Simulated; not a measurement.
**Worked example: BF3 + C2H3Si → BF2 + C2H3FSi**

Species: BF3 (boron trifluoride) `FB(F)F`, singlet; C2H3Si `C#C[SiH2]`, doublet; BF2 `F[B]F`, doublet; C2H3FSi `C#C[SiH2]F`, singlet. A radical takes F: the energy is the difference in strength between the B–F bond broken and the Si–F bond made.

Shapes, held fixed at every level: PBE0-D4/def2-TZVP. Programs: an electronic-structure code. The zero-point and thermal change to 298 K, harmonic and unscaled (PBE0-D4/def2-TZVP), is +0.4 kJ/mol.

At CCSD(T)/CBS estimate; 1 Eh = 2625.50 kJ/mol:

```
species  energy (Eh)
    BF3  -324.357308
 C2H3Si  -366.866644
    BF2  -224.411243
C2H3FSi  -466.783693
```

Task: Work out ΔH(298 K) of the reaction at this level.

Result: 
1. Products less reactants: (-224.411243) + (-466.783693) − [(-324.357308) + (-366.866644)] = 0.029016 Eh = +76.2 kJ/mol.
2. With the thermal change: +76.2 + (+0.4) = +76.6 kJ/mol.

Other levels give +60.6 (MP2/def2-TZVPP) to +121.3 kJ/mol (CCSD(T)/def2-SVP). No measured value is set beside it here. Spin contamination: C2H3Si (⟨S²⟩ up to 0.85). Open shells run unrestricted. The CBS estimate extrapolates MP2 from def2-TZVPP and def2-QZVPP and adds CCSD(T) − MP2 in the triple-zeta set, cores frozen.

Timing: 20 of the runs behind this (inputs of 3 to 7 atoms) took 0.25 s to 4.4 min of wall time each (median 2.5 s), on 2 to 4 threads of Intel Xeon 6975P-C (where recorded). Some hosts were shared, so the times are rough. The program was a development build.
